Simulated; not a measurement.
Reactions of `CC(C)Br`.

Isolated molecules relaxed with PBE0-D4/def2-TZVP; ΔE leaves out vibrations. CCSD(T)/CBS is the MP2 limit (def2-TZVPP, def2-QZVPP) plus CCSD(T) − MP2 in def2-TZVPP, frozen cores. This one scheme is used for every species. Functionals use def2-TZVPP. For Br, Ge outer-core shells are correlated without core-valence functions, which leaves a few kJ/mol of doubt a bond. Scalar relativity is left out up to krypton. One conformer a species, not always the lowest.

| reaction | HF/CBS(def2) (eV) | r2SCAN-D4 (eV) | CCSD(T)/CBS(def2) (eV) |
| --- | --- | --- | --- |
| `CC(C)Br` + `CC` → `CCC(C)Br` + CH₄ | 0.00 | -0.10 | -0.12 |
| `CC(C)Br` + CH₃SH → `CSC(C)C` + HBr | 0.12 | 0.00 | -0.01 |
| `CC(C)Br` + `CCCCN` → `CCCCNC` + `CCBr` | 0.30 | 0.37 | 0.41 |
| `CC(C)Br` + `CC(C)(C)N` → `CC(C)NC(C)(C)C` + HBr | 0.48 | 0.36 | 0.35 |
| `CC(C)Br` + `[NH2][GeH2][Cl]` → `C[NH][GeH2][Cl]` + `CCBr` | 0.43 | 0.52 | 0.52 |
| `CC(C)Br` + `S[CH2][GeH3]` → `[CH3][GeH2][CH2]S` + `CCBr` | -0.22 | -0.23 | -0.23 |
| `CC(C)Br` + `CNB(F)S` → `CN(C)B(F)S` + `CCBr` | 0.35 | 0.34 | 0.35 |

Largest T1 diagnostic: 0.012, for `CNB(F)S`.

Wall times of runs on species here: PBE0-D4/def2-TZVP vibrational analysis (12 runs), 1.7 s to 5.1 min each. They ran on 2 to 4 threads of various AMD EPYC, Arm Neoverse and Intel Xeon processors (where recorded), plus one NVIDIA H100 GPU for one of the runs. Some shared hosts and GPUs; development build.
